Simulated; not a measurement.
The first iterations of a band of C₃H₇AlO (12 atoms, charge 0, multiplicity 1).

These are results of RKS CAM-B3LYP-D4/6-31G, not measurements.

```yaml
movable_images: 5
climbing_image: yes
spring: 5.0 eV/Å²
optimiser: quadratic models (default)
start_path: through a guess of the saddle point
force_threshold: 0.05 eV/Å
iteration_limit: 60
end_points: relaxed
```

Initial state:

```xyz
12
Properties=species:S:1:pos:R:3
C -1.598 -1.158 0.300
O -0.621 -0.613 -0.599
C 0.573 -0.154 0.050
C 1.451 0.707 -0.904
Al 0.762 1.728 0.596
H -2.448 -1.465 -0.309
H -1.203 -2.030 0.839
H -1.916 -0.408 1.037
H 1.109 -0.971 0.542
H 2.478 0.367 -1.035
H 0.973 0.868 -1.872
H 0.518 3.074 1.389
```

Final state:

```xyz
12
Properties=species:S:1:pos:R:3
C -1.499 -0.949 0.073
O -0.150 -1.415 0.146
C 0.846 -0.406 0.277
C 1.074 0.642 -0.861
Al 0.787 1.469 0.882
H -2.142 -1.827 0.120
H -1.722 -0.287 0.928
H -1.705 -0.408 -0.859
H 1.772 -0.927 0.526
H 1.978 0.524 -1.457
H 0.209 0.767 -1.522
H 0.628 2.763 1.780
```

| iteration | highest image above the first end (eV) | largest band force component (eV/Å) |
| --- | --- | --- |
| 1 | 1.857 | 9.459 |
| 2 | 0.321 | 1.753 |

Problem. Does the band converge within its limit, and where does its top end?

Solution. The run converged. It ended after 8 iterations with the highest image 0.113 eV above the first end. A vibrational analysis at the climbing image gives one clearly imaginary mode, 97i cm⁻¹: a first-order saddle point. Limits of this set-up: no polarisation functions.

The run took 3.5 min on 1 thread of Arm Neoverse V1, on a shared host, peak memory 0.17 GiB.
